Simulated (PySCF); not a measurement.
## Spinor energies of At (astatine, neutral)

Start: [Xe] 4f14 5d10 6s2 6p5; 6p1/2 filled at m_j = -1/2, +1/2; 6p3/2 filled at m_j = -1/2, +1/2, +3/2. Calculated with PySCF 2.14 in x2c-SVPall-2c with one added diffuse shell each of s, p type (8s12p7d2f, 93 functions): generalised Hartree-Fock with the X2C-1e Hamiltonian and a Gaussian nucleus; one run each with spin-orbit coupling (SO) switched off, then screened by Boettger's factors. This is a chosen level, not necessarily the ground level.

```csv
spinor shell,electrons,"ε, spin-free (eV)","ε, screened SO (eV)",weight of nominal j (screened SO),"rms radius, screened SO (bohr)"
1s1/2,2,-96279.1,-96230.1,1.000,0.0172
2s1/2,2,-17617.2,-17601.2,1.000,0.0695
2p1/2,2,-15011.3,-16902.7,1.000,0.0585
2p3/2,4,-15011.3,-14297.2,1.000,0.0672
3s1/2,2,-4373.6,-4367.9,1.000,0.177
3p1/2,2,-3623.8,-4052.4,1.000,0.169
3p3/2,4,-3623.8,-3457.2,1.000,0.186
3d3/2,4,-2876.6,-2948.0,1.000,0.163
3d5/2,6,-2876.6,-2823.8,1.000,0.167
4s1/2,2,-1071.0,-1068.8,1.000,0.386
4p1/2,2,-821.41,-929.09,1.000,0.388
4p3/2,4,-821.41,-778.63,1.000,0.423
4d3/2,4,-535.85,-551.38,1.000,0.432
4d5/2,6,-535.85,-523.20,1.000,0.438
4f5/2,6,-222.52,-224.87,1.000,0.452
4f7/2,8,-222.52,-218.43,1.000,0.455
5s1/2,2,-212.45,-211.64,1.000,0.844
5p1/2,2,-137.94,-159.50,1.000,0.895
5p3/2,4,-137.94,-128.96,1.000,0.981
5d3/2,4,-49.607,-51.525,1.000,1.19
5d5/2,6,-49.607,-47.380,1.000,1.21
6s1/2,2,-25.552,-25.368,1.000,2.15
6p1/2,2,-10.312,-12.746,0.987,2.57
6p3/2,3,-10.312,-9.233,0.991,2.96
```

```tsv
quantity	spin-free	screened SO
E (hartree)	-22848.07155	-22896.38681
M_J	3/2	3/2
⟨J²⟩	3.757	3.756
⟨L²⟩	2.004	2.284
⟨S²⟩	0.753	1.038
```

Each row is a mean over spinors that exchange with the open shell spreads, by up to 1.962 eV (6s1/2).

Breit and QED terms are absent; they matter most for the inner s and p1/2 levels.

Densities and radii are taken from the X2C orbitals without a picture-change correction, which distorts them close to the nucleus.

Without spin-orbit coupling the j labels of p, d and f shells carry no meaning; the spin-free column gives the mean over the occupied spinors of each nl shell.

Of two timed runs behind this, the shorter took 3.5 s of wall time and the longer 3.9 s, on one thread of Arm Neoverse V1. The hosts were shared, so the times are rough. Work shared with other runs, such as the integrals, isn't counted.
